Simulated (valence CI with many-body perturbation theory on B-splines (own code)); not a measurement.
# E1 transitions of Ra LXXXIII

Method: relativistic CI+MBPT: four valence electrons over a frozen Dirac-Fock core [He], radial functions for each j: 11 s, 11 p, 9 d, 7 f, 5 g, 2 h, 1 i, with the one-electron correlation potential Σ1 (screened to all orders), the two-electron term Σ2, the three-electron term Σ3, Breit, model QED; selected single and double excitations, second order for the rest (own B-spline code, finite nucleus).

The last digits are not significant, and no measured levels were compared; by estimate large intervals hold to a few tenths of a per cent, small ones and those within an open d or f shell to about a per cent. Among the levels kept, up to 280 cm⁻¹ of a level comes from second order outside the variational space, and about a tenth of that is noise between levels of different J, which matters for small intervals.

Lines 51 to 100 of 252 in falling wavelength, among levels below 20736 eV, chosen from the strongest by gf and those to the six lowest levels. Wavelengths and rates use the calculated energies. Electric multipoles are in the length gauge, E1 and E2 with the static RPA response of the core. Weak lines are less certain than strong ones. Lines between different terms over intervals too small for the method are left out, as are lines whose strength nearly cancels. The highest levels of a list are the least certain.

Levels are named by their leading jj configuration (3d3/2^4 stands for four electrons in 3d with j = 3/2), which in mixed levels can hold well under half, so a name can repeat and another be missing. Letters in brackets count levels of one name in rising energy.

| λ vac (Å) | Upper | Lower | A (s⁻¹) | log gf | Branch % |
| --- | --- | --- | --- | --- | --- |
| 11.37 | (2s^2 2p1/2 3p3/2) J=2 | (2s^2 2p1/2 3s) J=1 | 8.84e+12 | -0.07 | 47.5 |
| 11.36 | (2s^2 2p1/2 3p3/2) J=1 | (2s^2 2p1/2 3s) J=1 | 3.07e+12 | -0.75 | 21.2 |
| 11.35 | (2s 2p1/2 2p3/2 3p3/2) J=1 [c] | (2s 2p1/2 2p3/2 3s) J=1 [c] | 3.77e+12 | -0.66 | 0.7 |
| 11.35 | (2s 2p1/2 2p3/2 3p3/2) J=0 [a] | (2s 2p1/2 2p3/2 3s) J=1 [a] | 7.74e+12 | -0.83 | 0.8 |
| 11.32 | (2s^2 2p1/2 3p3/2) J=1 | (2s^2 2p1/2 3s) J=0 | 6.08e+12 | -0.46 | 41.9 |
| 11.31 | (2s 2p1/2 2p3/2 3p3/2) J=2 [b] | (2s 2p1/2 2p3/2 3s) J=3 | 1.76e+12 | -0.77 | 0.3 |
| 11.30 | (2s 2p1/2 2p3/2 3p3/2) J=0 [b] | (2s 2p1/2 2p3/2 3s) J=1 [b] | 6.88e+12 | -0.88 | 6.7 |
| 11.28 | (2s 2p1/2^2 3p3/2) J=2 | (2s 2p1/2^2 3s) J=1 | 8.24e+12 | -0.10 | 3.4 |
| 11.26 | (2s 2p1/2 2p3/2 3p3/2) J=2 [d] | (2s 2p1/2 2p3/2 3s) J=1 [b] | 5.26e+12 | -0.30 | 1.1 |
| 11.26 | (2s^2 2p3/2 3d5/2) J=4 | (2s 2p1/2 2p3/2 3s) J=3 | 1.65e+12 | -0.55 | 31.0 |
| 11.24 | (2s^2 2p3/2 3p3/2) J=2 | (2s^2 2p3/2 3s) J=1 | 4.76e+12 | -0.35 | 16.6 |
| 11.24 | (2s 2p1/2 2p3/2 3p3/2) J=1 [c] | (2s 2p1/2 2p3/2 3s) J=0 | 4.16e+12 | -0.63 | 0.8 |
| 11.23 | (2s 2p1/2^2 3p3/2) J=1 | (2s 2p1/2^2 3s) J=1 | 3.17e+12 | -0.74 | 0.3 |
| 11.18 | (2s 2p1/2 2p3/2 3p3/2) J=2 [a] | (2s 2p1/2 2p3/2 3s) J=2 [a] | 3.67e+12 | -0.46 | 0.6 |
| 11.17 | (2s 2p1/2 2p3/2 3p3/2) J=3 [b] | (2s 2p1/2 2p3/2 3s) J=3 | 4.61e+12 | -0.22 | 0.4 |
| 11.16 | (2s 2p1/2 2p3/2 3p3/2) J=1 [d] | (2s 2p1/2 2p3/2 3s) J=1 [b] | 5.64e+12 | -0.50 | 3.2 |
| 11.13 | (2s^2 2p3/2 3p3/2) J=2 | (2s^2 2p3/2 3s) J=2 | 4.72e+12 | -0.36 | 16.5 |
| 10.90 | (2s^2 2p3/2 3p3/2) J=0 | (2s^2 2p3/2 3s) J=1 | 1.04e+13 | -0.73 | 29.2 |
| 10.76 | (2s 2p1/2 2p3/2 3p3/2) J=3 [c] | (2s 2p1/2 2p3/2 3s) J=2 [b] | 1.14e+12 | -0.86 | 0.2 |
| 4.513 | (2s^2 2p3/2^2) J=2 | (2s 2p1/2^2 2p3/2) J=1 | 1.91e+11 | -2.54 | 27.0 |
| 4.383 | (2s^2 2p3/2^2) J=0 | (2s 2p1/2^2 2p3/2) J=1 | 4.29e+11 | -2.91 | 57.2 |
| 4.337 | (2s^2 2p3/2^2) J=2 | (2s 2p1/2^2 2p3/2) J=2 | 2.11e+11 | -2.53 | 29.9 |
| 3.478 | (2s 2p1/2 2p3/2^2) J=2 [a] | (2s^2 2p1/2 2p3/2) J=2 | 2.18e+11 | -2.70 | 1.2 |
| 3.461 | (2s 2p1/2 2p3/2^2) J=2 [a] | (2s^2 2p1/2 2p3/2) J=1 | 1.76e+13 | -0.80 | 97.3 |
| 3.433 | (2s 2p1/2 2p3/2^2) J=3 | (2s^2 2p1/2 2p3/2) J=2 | 1.70e+13 | -0.68 | 99.6 |
| 3.389 | (2s 2p3/2^3) J=2 | (2s^2 2p3/2^2) J=2 | 5.47e+13 | -0.33 | 98.7 |
| 3.384 | (2p1/2^2 2p3/2^2) J=2 | (2s 2p1/2^2 2p3/2) J=1 | 5.20e+13 | -0.35 | 47.9 |
| 3.377 | (2p1/2 2p3/2^3) J=1 | (2s 2p1/2 2p3/2^2) J=1 [a] | 8.10e+13 | -0.38 | 48.2 |
| 3.373 | (2p1/2 2p3/2^3) J=2 | (2s 2p1/2 2p3/2^2) J=1 [b] | 2.08e+13 | -0.75 | 12.6 |
| 3.367 | (2p1/2 2p3/2^3) J=2 | (2s 2p1/2 2p3/2^2) J=2 [b] | 1.00e+14 | -0.07 | 60.8 |
| 3.366 | (2p1/2^2 2p3/2 3s) J=1 | (2s 2p1/2^2 3s) J=0 | 3.77e+13 | -0.72 | 5.2 |
| 3.365 | (2s 2p1/2 2p3/2 3p3/2) J=2 [c] | (2s^2 2p1/2 3p3/2) J=1 | 6.71e+13 | -0.24 | 10.4 |
| 3.362 | (2s 2p3/2^3) J=1 | (2s^2 2p3/2^2) J=0 | 3.55e+13 | -0.74 | 26.3 |
| 3.361 | (2p3/2^4) J=0 | (2s 2p3/2^3) J=1 | 2.22e+14 | -0.43 | 99.5 |
| 3.361 | (2s 2p1/2 2p3/2 3p3/2) J=3 [c] | (2s^2 2p1/2 3p3/2) J=2 | 6.60e+13 | -0.11 | 11.3 |
| 3.354 | (2s 2p1/2 2p3/2 3d3/2) J=2 [c] | (2s^2 2p1/2 3d3/2) J=2 | 7.14e+13 | -0.22 | 13.5 |
| 3.351 | (2s 2p1/2 2p3/2 3d3/2) J=3 [c] | (2s^2 2p1/2 3d3/2) J=2 | 6.22e+13 | -0.13 | 19.4 |
| 3.351 | (2s 2p1/2 2p3/2 3p1/2) J=1 [b] | (2s^2 2p1/2 3p1/2) J=1 | 7.54e+13 | -0.42 | 7.1 |
| 3.351 | (2s 2p1/2 2p3/2 3s) J=1 [b] | (2s^2 2p1/2 3s) J=1 | 5.79e+13 | -0.53 | 6.8 |
| 3.350 | (2s 2p1/2 2p3/2 3p1/2) J=2 [c] | (2s^2 2p1/2 3p1/2) J=1 | 6.95e+13 | -0.23 | 10.0 |
| 3.349 | (2s 2p1/2 2p3/2 3p1/2) J=1 [c] | (2s^2 2p1/2 3p1/2) J=0 | 7.30e+13 | -0.43 | 9.1 |
| 3.345 | (2s 2p1/2 2p3/2 3d3/2) J=1 [c] | (2s^2 2p1/2 3d3/2) J=2 | 6.82e+13 | -0.46 | 6.1 |
| 3.344 | (2p1/2^2 2p3/2 3p1/2) J=1 | (2s 2p1/2^2 3p1/2) J=0 | 3.63e+13 | -0.74 | 2.0 |
| 3.342 | (2p1/2^2 2p3/2 3p1/2) J=2 | (2s 2p1/2^2 3p1/2) J=1 | 5.36e+13 | -0.35 | 3.0 |
| 3.341 | (2s 2p1/2 2p3/2 3p3/2) J=2 [d] | (2s^2 2p1/2 3p3/2) J=2 | 6.49e+13 | -0.27 | 13.4 |
| 3.340 | (2s 2p1/2 2p3/2 3p3/2) J=1 [c] | (2s^2 2p1/2 3p3/2) J=1 | 5.03e+13 | -0.60 | 9.3 |
| 3.339 | (2s 2p1/2 2p3/2 3s) J=2 [c] | (2s^2 2p1/2 3s) J=1 | 6.75e+13 | -0.25 | 15.0 |
| 3.338 | (2s 2p1/2 2p3/2 3s) J=1 [c] | (2s^2 2p1/2 3s) J=0 | 5.38e+13 | -0.57 | 13.7 |
| 3.335 | (2s 2p1/2 2p3/2^2) J=0 | (2s^2 2p1/2 2p3/2) J=1 | 5.72e+13 | -1.02 | 99.7 |
| 3.332 | (2s 2p1/2 2p3/2 3p3/2) J=1 [d] | (2s^2 2p1/2 3p3/2) J=2 | 4.87e+13 | -0.61 | 27.7 |

Run time: the calculation behind this took 3.9 min of wall time on one thread of Arm Neoverse V1. The host was shared with other jobs, which can slow a run.
